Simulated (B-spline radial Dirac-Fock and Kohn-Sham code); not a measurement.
Atomic francium: differential elastic cross section for electrons at 1.5 keV

Model: relativistic (Dirac) partial waves in the static field of the Dirac-Fock atom with Furness-McCarthy exchange, without polarisation or absorption potentials. Program: a radial atomic solver.

Input file task.json (cfg lists n, l and occupation; rrms is the nuclear radius in fm):

```json
{"items": [{
  "Z": 87,
  "q": 0,
  "cfg": [[1, 0, 2], [2, 0, 2], [2, 1, 6], [3, 0, 2], [3, 1, 6], [3, 2, 10], [4, 0, 2], [4, 1, 6], [4, 2, 10], [4, 3, 14], [5, 0, 2], [5, 1, 6], [5, 2, 10], [6, 0, 2], [6, 1, 6], [7, 0, 1]],
  "A": 223,
  "rrms": 5.6951,
  "do": "elastic",
  "energies": [[1500, 0]],
  "theta": [0, 1, 2, 3, 5, 7, 10, 15, 20, 25, 30, 40, 50, 60, 70, 80, 90, 100, 110, 120, 130, 140, 150, 160, 170, 180]
}]}
```

Run with: `python xray2_run.py task.json out`

```
θ (°)  dσ/dΩ (Å²/sr)  Sherman function
    0            140             0.000
    1            124             0.000
    2           88.8             0.000
    3           58.3             0.000
    5           25.7             0.000
    7           12.5            -0.001
   10           4.76            -0.001
   15           1.45             0.002
   20          0.644             0.011
   25          0.352             0.017
   30          0.219             0.012
   40         0.0972            -0.043
   50         0.0516            -0.083
   60         0.0397             0.028
   70         0.0347             0.156
   80         0.0209             0.215
   90        0.00621            -0.022
  100         0.0105            -0.366
  110         0.0332            -0.109
  120         0.0456            -0.011
  130         0.0272             0.058
  140        0.00218            -0.051
  150         0.0257            -0.174
  160          0.121            -0.062
  170          0.240            -0.024
  180          0.294             0.000
```

The total elastic cross section is 3.26 Å², the first transport cross section 0.524 Å² and the second, weighted with (3/2) sin²θ, 0.492 Å². The mean deflection is ⟨1 − cos θ⟩ = 0.161, and 6.9 % of the collisions scatter beyond 90°.

On this grid of angles the cross section has minima near 90°, 140°, from interference among the few low partial waves with large phase shifts.

Values without a named source are computed, but for edge energies of neutral atoms, which are taken from tables.
